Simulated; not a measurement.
All-electron atom: Tc+ in [Kr] 4d5 6s1 (not the ground configuration).

Method: scalar-relativistic Kohn-Sham, r2SCAN, spin-polarised, spherical densities, finite nucleus; open shells are filled with parallel spins first (spin-orbit coupling, left out, can overturn this in heavy ions); meta-GGA in the generalised Kohn-Sham scheme; Fermi nuclear charge, rms radius 4.4112 fm; computed with a radial shooting solver on a logarithmic mesh with Libxc functionals.

Energy parts (hartree):
| part | energy |
|---|---|
| total | -4285.75304 |
| kinetic | 4425.47726 |
| electron-nucleus | -10311.50891 |
| Hartree | 1728.92988 |
| exchange-correlation | -128.65128 |

Orbitals (lengths in bohr, moments of r in powers of bohr; r(max) is where P^2 peaks):
\begin{tabular}{lrrrrr}
orbital & occ. & eigenvalue (hartree) & r(max) & <r> & <r^2> \\ \hline
1s down & 1 & -768.9493 & 0.02228 & 0.03429 & 0.001587 \\
1s up & 1 & -768.9481 & 0.02228 & 0.03429 & 0.001587 \\
2s up & 1 & -110.5270 & 0.1261 & 0.1495 & 0.02636 \\
2s down & 1 & -110.4920 & 0.1261 & 0.1495 & 0.02635 \\
2p up & 3 & -98.86319 & 0.1009 & 0.1304 & 0.02077 \\
2p down & 3 & -98.83795 & 0.1009 & 0.1304 & 0.02077 \\
3s up & 1 & -19.78696 & 0.3716 & 0.4143 & 0.1966 \\
3s down & 1 & -19.77667 & 0.3718 & 0.4144 & 0.1966 \\
3p up & 3 & -15.92492 & 0.3653 & 0.4157 & 0.2010 \\
3p down & 3 & -15.91101 & 0.3655 & 0.4157 & 0.2010 \\
3d up & 5 & -9.69721 & 0.3121 & 0.3990 & 0.1911 \\
3d down & 5 & -9.66943 & 0.3125 & 0.3990 & 0.1909 \\
4s up & 1 & -3.24771 & 0.9555 & 1.067 & 1.288 \\
4s down & 1 & -3.09281 & 0.9468 & 1.057 & 1.265 \\
4p up & 3 & -2.19778 & 1.029 & 1.179 & 1.590 \\
4p down & 3 & -2.02558 & 1.019 & 1.166 & 1.555 \\
4d up & 5 & -0.71897 & 1.266 & 1.601 & 3.043 \\
4d down & 0 & -0.51748 & 1.245 & 1.624 & 3.211 \\
6s up & 1 & -0.18963 & 6.326 & 6.623 & 48.55 \\
\end{tabular}

The highest occupied level is 6s up at -5.160 eV. The configuration is held as typed, so some empty levels lie below it. The density falls to 0.001 e/bohr^3 at r = 3.50 bohr. Spin moment in Bohr magnetons: 6. The spin density at the nucleus is -1.163 e/bohr^3 (1s 0.071, 2s -1.843, 3s 1.601, 4s -4.964, 6s 3.972). The electron density at the nucleus is 1.022e+05 e/bohr^3 (large components only). Summed over all electrons, <r^2> = 79.45 bohr^2, which gives a Langevin (diamagnetic) susceptibility term of -62.9 x 10^-6 cm^3/mol.

Run time: the calculation behind this took 0.3 s of wall time on one thread (processor not recorded).
